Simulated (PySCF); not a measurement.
Isomers of C6H15O2P, mass 150.081 u with the commonest isotopes. Theory: PBE0/pcSseg-1 in PySCF (dipole) on a GFN2-xTB geometry, gas phase. One conformer each, none proved a minimum here; rigid rotors.

Question: Order these by rotational constant C, largest first.
A. `[CH3:1][O:2][CH2:3][P@:4]([CH3:5])(=[O:6])[CH:7]([CH3:8])[CH3:9]` with C1–O2–C3–P4 -69°, O2–C3–P4–C5 -157°, C3–P4–C7–C8 -173°
B. `[CH3:1][O:2][CH2:3][CH2:4][P@@H:5](=[O:6])[CH:7]([CH3:8])[CH3:9]` with C1–O2–C3–C4 -162°, O2–C3–C4–P5 45°, C3–C4–P5–O6 49°, C4–P5–C7–C8 178°
C. `[CH3:1][CH:2]([CH3:3])[P@H:4](=[O:5])[CH2:6][CH2:7][CH2:8][OH:9]` with C1–C2–P4–O5 -64°, C2–P4–C6–C7 -155°, P4–C6–C7–C8 -42°, C6–C7–C8–O9 66°, C7–C8–O9–H -151°
D. `[CH3:1][CH2:2][P@:3](=[O:4])([CH2:5][OH:6])[CH:7]([CH3:8])[CH3:9]` with C1–C2–P3–O4 -174°, C2–P3–C5–O6 67°, P3–C5–O6–H 48°, C2–P3–C7–C8 -62°

Answer: A (936.3 MHz), D (887.3 MHz), C (748.8 MHz), B (693.4 MHz).

Question: Order these by dipole moment, smallest first.
A. `[CH3:1][O:2][CH2:3][CH2:4][P@@H:5](=[O:6])[CH:7]([CH3:8])[CH3:9]` with C1–O2–C3–C4 -162°, O2–C3–C4–P5 45°, C3–C4–P5–O6 49°, C4–P5–C7–C8 178°
B. `[CH3:1][CH2:2][P@:3](=[O:4])([CH2:5][OH:6])[CH:7]([CH3:8])[CH3:9]` with C1–C2–P3–O4 -174°, C2–P3–C5–O6 67°, P3–C5–O6–H 48°, C2–P3–C7–C8 -62°
C. `[CH3:1][O:2][CH2:3][P@:4]([CH3:5])(=[O:6])[CH:7]([CH3:8])[CH3:9]` with C1–O2–C3–P4 -69°, O2–C3–P4–C5 -157°, C3–P4–C7–C8 -173°

Answer: C (2.77 D), A (3.00 D), B (3.67 D).

Question: Order these by out-of-plane moment Σ m c² = (Ia + Ib − Ic)/2, smallest first.
A. `[CH3:1][CH2:2][P@:3](=[O:4])([CH2:5][OH:6])[CH:7]([CH3:8])[CH3:9]` with C1–C2–P3–O4 -174°, C2–P3–C5–O6 67°, P3–C5–O6–H 48°, C2–P3–C7–C8 -62°
B. `[CH3:1][O:2][CH2:3][P@:4]([CH3:5])(=[O:6])[CH:7]([CH3:8])[CH3:9]` with C1–O2–C3–P4 -69°, O2–C3–P4–C5 -157°, C3–P4–C7–C8 -173°
C. `[CH3:1][O:2][CH2:3][CH2:4][P@@H:5](=[O:6])[CH:7]([CH3:8])[CH3:9]` with C1–O2–C3–C4 -162°, O2–C3–C4–P5 45°, C3–C4–P5–O6 49°, C4–P5–C7–C8 178°
D. `[CH3:1][CH:2]([CH3:3])[P@H:4](=[O:5])[CH2:6][CH2:7][CH2:8][OH:9]` with C1–C2–P4–O5 -64°, C2–P4–C6–C7 -155°, P4–C6–C7–C8 -42°, C6–C7–C8–O9 66°, C7–C8–O9–H -151°

Answer: C (52.03 u·Å²), D (56.85 u·Å²), A (92.01 u·Å²), B (112.67 u·Å²).

```
             SMILES  point group  Ia (u·Å²)  Ib (u·Å²)  Ic (u·Å²)      κ  μa (D)  μb (D)  μc (D)
COC[P@](C)(=O)C(C)C           C1     298.35     466.76     539.77  -0.61    0.75    1.42    2.26
 CC(C)[P@H](=O)CCCO           C1     191.14     597.50     674.95  -0.90    1.01    2.16    1.39
COCC[P@@H](=O)C(C)C           C1     188.43     644.48     728.85  -0.91    0.10    2.93    0.67
CC[P@](=O)(CO)C(C)C           C1     318.64     434.92     569.54  -0.21    1.69    1.85    2.68
```

Run times: 4 timed runs behind this (PBE0/pcSseg-1 NMR shielding; inputs of 24 atoms) needed 46 s to 2.6 min of wall time each, on one thread of various AMD EPYC, Arm Neoverse and Intel Xeon processors (where recorded). Some hosts were shared with other jobs.
